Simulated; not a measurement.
# One step, two centres

Four-centre ligand exchange, with the central atom changed down its group and all else kept; in the first member these bonds form or tighten: B–S, C–H; these break or loosen: B–C, H–S.

Gas-phase electronic energies, without zero-point energy, by CCSD(T) at an estimated basis limit (MP2 extrapolated from triple and quadruple zeta, plus CCSD(T) − MP2 in triple zeta); the program, def2-TZVPP and QZVPP, frozen cores, on PBE0-D4/def2-TZVP structures. Extrapolation: Hartree–Fock as exp(−7.88 √X), correlation as X^−2.97. All energies, in kJ/mol, count from the separated reactants, without counterpoise correction; the start and end structures are the complexes reached by relaxing down from the saddle, and deeper ones may exist. Brackets give SMILES, or, where every atom is bracketed, only which atoms are joined. Steps whose reference was doubtful or whose search ended elsewhere are left out.

| reactants | products | start structure | saddle | end structure | saddle by PBE-D4/TZ |
| --- | --- | --- | --- | --- | --- |
| C₃H₉B ([CH3][B]([CH3])[CH3]) + H₂S | C₂H₇BS ([CH3][B]([CH3])[SH]) + CH₄ | -11.3 | ? | -102.0 | 49.0 |
| C₃H₉Al ([CH3][Al]([CH3])[CH3]) + H₂S | C₂H₇AlS ([CH3][Al]([CH3])[SH]) + CH₄ | -44.8 | 22.0 | -143.8 | -13.0 |

(1) What is the height of the saddle for C₃H₉B ([CH3][B]([CH3])[CH3]) + H₂S? (Judge from chemistry; the value comes from the calculation.)

(2) How do the PBE-D4 saddles lie against the coupled-cluster estimate?

The T1 diagnostic stays at or below 0.011.

For scale, one of the runs: CCSD(T)/def2-TZVPP, 331 basis functions, launched by `dft run in.yaml --threads 8 --pin off --events-out ev --progress --plain --max-ram 19148MiB`. Hardware: 8 CPU threads of an Arm Neoverse V1, shared host. Wall time 5 min; peak host memory 14 GiB.

## Answers

(1) By the calculation: 86.9 kJ/mol relative to the separated reactants, the higher of the two; above its start structure the barrier is 86.9 − (-11.3) ≈ 98.1 kJ/mol.

Aluminium, larger and more positive than boron, binds the incoming molecule more strongly, and well and saddle both drop.

(2) Both lower, by 35.0 to 37.9 kJ/mol.
